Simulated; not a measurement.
Task: Th2+, configuration [Rn] 5f1 6d1. All-electron calculation, Dirac Kohn-Sham, HCTH/407, spin-unpolarised, spherical densities, finite nucleus; open shells fill j = l - 1/2 first; Fermi nuclear charge, rms radius 5.7848 fm. Program: a radial shooting solver on a logarithmic mesh with Libxc functionals. Some entries of the table are withheld. Estimate them.

| orbital | occ. | eigenvalue (eV) | <r^2> (bohr^2) | <r> (bohr) |
|---|---|---|---|---|
| 1s1/2 | 2 | -109648.2 | 0.0002789 | 0.01411 |
| 2s1/2 | 2 | -20334.21 | 0.004122 | 0.05848 |
| 2p1/2 | 2 | (1) | 0.002849 | 0.04746 |
| 2p3/2 | 4 | (2) | 0.004016 | 0.05740 |
| 3s1/2 | 2 | -5105.148 | 0.02664 | 0.1521 |
| 3p1/2 | 2 | -4774.747 | 0.02396 | 0.1430 |
| 3p3/2 | 4 | -3988.299 | 0.03011 | 0.1609 |
| 3d3/2 | 4 | -3452.977 | 0.02264 | 0.1389 |
| 3d5/2 | 6 | -3291.253 | 0.02429 | 0.1442 |
| 4s1/2 | 2 | -1290.783 | 0.1242 | 0.3315 |
| 4p1/2 | 2 | -1142.006 | 0.1241 | 0.3301 |
| 4p3/2 | 4 | -938.9543 | 0.1523 | 0.3661 |
| 4d3/2 | 4 | -698.5024 | (3) | 0.3638 |
| 4d5/2 | 6 | -660.8537 | (4) | 0.3748 |
| 4f5/2 | 6 | -344.8512 | 0.1581 | 0.3668 |
| 4f7/2 | 8 | -335.2292 | 0.1627 | 0.3722 |
| 5s1/2 | 2 | -291.2433 | 0.5443 | 0.6977 |
| 5p1/2 | 2 | -234.3626 | 0.5951 | 0.7279 |
| 5p3/2 | 4 | -187.7461 | 0.7315 | 0.8072 |
| 5d3/2 | 4 | -104.1397 | 0.9489 | 0.9137 |
| 5d5/2 | 6 | -97.2868 | 1.010 | 0.9425 |
| 6s1/2 | 2 | -55.9148 | 2.681 | (5) |
| 6p1/2 | 2 | -39.7681 | 3.370 | 1.733 |
| 6p3/2 | 4 | -32.1550 | 4.288 | 1.955 |
| 5f5/2 | 1 | -14.2628 | 3.237 | 1.613 |
| 6d3/2 | 1 | -14.1276 | 9.233 | 2.839 |
| 5f7/2 | 0 | -13.6413 | 3.441 | 1.661 |
| 6d5/2 | 0 | -13.5338 | 9.953 | 2.949 |

Result: 
(1) 2p1/2 eigenvalue (eV): -19617.66
(2) 2p3/2 eigenvalue (eV): -16185.76
(3) 4d3/2 <r^2> (bohr^2): 0.1526
(4) 4d5/2 <r^2> (bohr^2): 0.1617
(5) 6s1/2 <r> (bohr): 1.550

The calculation behind this took 0.29 s (wall time) on one thread of Arm Neoverse N1. The host was shared with other jobs, which can slow a run.
